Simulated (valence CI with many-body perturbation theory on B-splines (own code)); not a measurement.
# Questions on Bk⁹⁰⁺

Method: configuration interaction combined with many-body perturbation theory (CI+MBPT): five valence electrons over a frozen Dirac-Fock core [He], a basis of 9 s, 9 p, 8 d, 6 f, 3 g, 1 h functions for each j, with the one-electron correlation potential Σ1 (screened to all orders), the two-electron term Σ2, the three-electron term Σ3, Breit, model QED; selected single and double excitations, second order for the rest, scaled by the run's own slope (own B-spline code, finite nucleus).

The last digits are not significant, and no measured levels were compared; by estimate large intervals hold to a few tenths of a per cent, small ones and those within an open d or f shell to about a per cent. Among the levels kept, up to 1900 cm⁻¹ of a level comes from second order outside the variational space, and about a tenth of that is noise between levels of different J, which matters for small intervals.

Levels are named by their leading jj configuration (3d3/2^4 stands for four electrons in 3d with j = 3/2), which in mixed levels can hold well under half, so a name can repeat and another be missing.

Rates and lifetimes use the calculated energies. Strong lines usually hold to 10 to 20 %, long lifetimes can be off by a factor of two.

(1) What is the ground level?

(2) What are the static dipole polarisabilities of the lowest levels?

(3) Name the longest-lived excited levels whose lifetime is computed, and their main decay.

(4) Among levels below 21527 eV, which E1 lines absorb most strongly from the ground level?

(5) How well does LS coupling describe the low levels?

(6) What is the ionisation energy?

(7) Where does the other parity begin?

## Answers

(1) (2s^2 2p1/2^2 2p3/2) J=3/2, composition 50 % 2s2 2p3 2P° + 28 % 2s2 2p3 2D° + 23 % 2s2 2p3 4S°, g = 1.276.

(2) (2s^2 2p1/2^2 2p3/2) J=3/2 1.29e-05 (tensor 2.0e-06) bohr³, of which the core gives 5.41e-08.

(3) (2s^2 2p1/2 2p3/2^2) J=5/2 at 5166 eV lives 4.67 ps, mostly by M1 to (2s^2 2p1/2^2 2p3/2) J=3/2.

(4) to (2s^2 2p1/2^2 3d5/2) J=5/2 at 0.07266 nm, f = 0.540; to (2s 2p1/2^2 2p3/2^2) J=3/2 at 0.2118 nm, f = 0.226; to (2s 2p1/2^2 2p3/2 3p1/2) J=5/2 at 0.05980 nm, f = 0.141.

(5) Among the lowest 20 levels the leading LS term, summed over configurations, holds 64 % on average. For single configurations the figures are 64 % in LS and 100 % in jj coupling. Terms mix most in the J = 3/2 level at 16584 eV, where the leading one holds 36 %.

(6) 29793 eV; NIST lists 29800 ± 300 eV (theoretical).

(7) At (2s 2p1/2^2 2p3/2^2) J=5/2, 5692 eV.

Cost: the calculation behind this took 22 s of wall time on one thread of Arm Neoverse V2. The host was shared with other jobs, which can slow a run.
